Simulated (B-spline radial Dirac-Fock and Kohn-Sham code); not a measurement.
# How the binding energies of Cm add up

System: atomic curium, 1s2 2s2 2p6 3s2 3p6 3d10 4s2 4p6 4d10 4f14 5s2 5p6 5d10 5f7 6s2 6p6 6d3 (not the ground configuration); nuclear rms radius 5.8153 fm (A = 247).

Level of theory: ΔSCF Dirac-Fock with Breit, self-energy and vacuum polarisation, finite nucleus, configuration average; a B-spline atomic structure program. Correlation energy is missing from these numbers. Energies are counted from the vacuum level.

All terms are in eV, carry their sign (relaxation lowers the binding energy) and add up to the binding energy; ⟨r⟩ is the mean radius of the orbital in the initial state.

```
subshell  −ε (Koopmans)  relaxation    Breit  self-energy  vacuum polarisation  binding energy  ⟨r⟩ (bohr)
      1s       129204.0     -112.29  -557.42      -406.78               108.31        128235.8       0.013
      2s        24728.3      -68.78   -70.73       -68.52                17.72         24538.0       0.053
   2p1/2        23855.4      -74.92  -117.16        -7.50                 2.44         23658.2       0.043
   2p3/2        19111.1      -67.96   -60.36        -6.38                -0.51         18975.8       0.053
      3s         6418.6      -40.85   -14.24       -16.13                 4.18          6351.6       0.138
   3p1/2         6021.1      -42.57   -23.98        -2.20                 0.64          5953.0       0.129
   3p3/2         4905.1      -38.71   -11.51        -1.73                -0.16          4853.0       0.148
   3d3/2         4285.4      -42.61   -10.39         0.97                -0.18          4233.2       0.128
   3d5/2         4066.2      -41.37    -6.87         0.42                -0.16          4018.2       0.134
      4s         1725.6      -21.27    -3.34        -4.37                 1.14          1697.7       0.298
   4p1/2         1542.7      -21.48    -5.75        -0.52                 0.17          1515.1       0.296
   4p3/2         1241.9      -19.45    -2.35        -0.41                -0.05          1219.7       0.332
   4d3/2          951.9      -19.82    -1.79         0.28                -0.05           930.6       0.328
   4d5/2          897.1      -19.23    -0.93         0.15                -0.05           877.0       0.338
   4f5/2          514.7      -20.27    -0.09         0.26                -0.04           494.5       0.324
   4f7/2          500.0      -19.95     0.30         0.20                -0.04           480.5       0.330
      5s          407.9      -10.67    -0.76        -1.12                 0.29           395.7       0.618
   5p1/2          332.3      -10.32    -1.28        -0.11                 0.04           320.6       0.640
   5p3/2          257.9       -9.19    -0.43        -0.08                -0.02           248.2       0.716
   5d3/2          144.0       -8.31    -0.23         0.07                -0.01           135.5       0.792
   5d5/2          132.5       -7.97    -0.05         0.04                -0.01           124.5       0.820
      5f          12.29       -5.18     0.10         0.03                 0.00            7.24       1.232
      6s          65.49       -4.05    -0.14        -0.23                 0.06           61.12       1.374
   6p1/2          41.08       -3.53    -0.21        -0.02                 0.01           37.34       1.519
   6p3/2          28.10       -2.76    -0.05        -0.01                 0.00           25.27       1.769
      6d           3.53       -0.72     0.00         0.00                 0.00            2.81       3.670
```

For the deepest level, K (1s), the Breit terms make up -0.435 % of the binding energy, QED -0.233 % and orbital relaxation -0.088 %.

Spin-orbit splittings: 2p 4682.4 eV, 3p 1100.0 eV, 3d 215.0 eV, 4p 295.5 eV, 4d 53.54 eV, 4f 13.97 eV, 5p 72.42 eV, 5d 10.96 eV.

Values without a named source are computed, but for edge energies of neutral atoms, which are taken from tables.
